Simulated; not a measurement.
CH2NOSn (`O=C=[N][SnH2]`) radical, relaxed with UKS PBE0-D4/def2-TZVP from a PBE-D4/def2-SVP geometry. The force threshold is 0.005 eV/Å; the program also tests the step.

Charge 0, multiplicity 2. Sn: def2 effective core potential.

Start:

```xyz
6

O    -0.444   -2.943    0.051
C    -0.277   -1.774   -0.065
N    -0.096   -0.584   -0.247
Sn    0.027    1.331    0.523
H    -0.936    2.251   -0.615
H     1.727    1.720    0.352
```

```csv
step,energy (eV),largest force (eV/Å),largest move (Å)
1,-10434.2649,1.243,0.000
2,-10434.3236,0.271,0.064
3,-10434.3284,0.071,0.021
4,-10434.3287,0.034,0.006
5,-10434.3298,0.120,0.043
6,-10434.3299,0.022,0.016
7,-10434.3299,0.012,0.003
8,-10434.3299,0.002,0.001
```

End:

```xyz
6

O    -0.439   -2.873    0.120
C    -0.265   -1.734   -0.076
N    -0.081   -0.578   -0.338
Sn    0.026    1.274    0.484
H    -0.937    2.233   -0.570
H     1.696    1.678    0.380
```

Hardware: 4 threads of a server CPU on a shared host. Wall time 22 s, peak host memory 0.41 GiB.
